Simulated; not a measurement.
Ideal-gas functions of Cl2F2H2Si2, SMILES `F[SiH2][Si](F)(Cl)Cl` at 800 K and 1 bar, from a frequency run at PBE0-D4/def2-TZVP.

Molar mass 167.09 g/mol, point group Cs (symmetry number 1), electronic degeneracy 1, moments of inertia 318.318, 467.441, 545.206 u Å². Harmonic wavenumbers (cm⁻¹, unscaled): 34, 82, 100, 169, 218, 244, 262, 395, 501, 588, 615, 725, 848, 890, 914, 942, 2235, 2249.

Use S(trans) = R[1.5 ln M + 2.5 ln T − 1.1517]; rotational temperatures θ = 24.2544 K / I; S(rot) = R[ln(√π/σ · √(T³/θAθBθC)) + 1.5]; for each mode x = 1.438777 ν̃/T, S = R[x/(eˣ − 1) − ln(1 − e⁻ˣ)] and H = RT x/(eˣ − 1); 1 cm⁻¹ = 0.0119627 kJ/mol; R = 8.31446 J/(mol·K).

Task: By hand: the entropy, in J/(mol·K).

Result: Translation 193.2. Rotation: θ = 0.0762, 0.0519, 0.0445 K, giving 136.5. Vibration, mode by mode: 31.55, 24.24, 22.59, 18.25, 16.15, 15.23, 14.65, 11.33, 9.46, 8.23, 7.89, 6.67, 5.57, 5.24, 5.06, 4.86, 0.76, 0.75, in all 208.5. Electronic 0.0. Sum 538.2 J/(mol·K).

Task: By hand: H − E and G − E in kJ/mol, counted from the electronic energy.

Result: Zero-point energy ½ × 12011 × 0.0119627 = 71.8; thermal vibration 71.2; translation, rotation and pV give 4 RT = 26.6. H − E = 169.6 kJ/mol, and G − E = 169.6 − 800 × 538.2/1000 = -261.0 kJ/mol.

Vibration gives 39 % of the entropy, 78.4 J/(mol·K) of it from the modes under 150 cm⁻¹: soft modes count most, and the harmonic formula is weakest for them. The sum counts one conformer and one mirror image; others add a mixing term.

Wall times of runs on this molecule (8 atoms): PBE0-D4/def2-TZVP relaxation, 25 s; PBE0-D4/def2-TZVP vibrational analysis, 2.1 min. They ran on 4 threads of AMD EPYC 7B13. The hosts were shared, so the times are rough. The program was a development build.
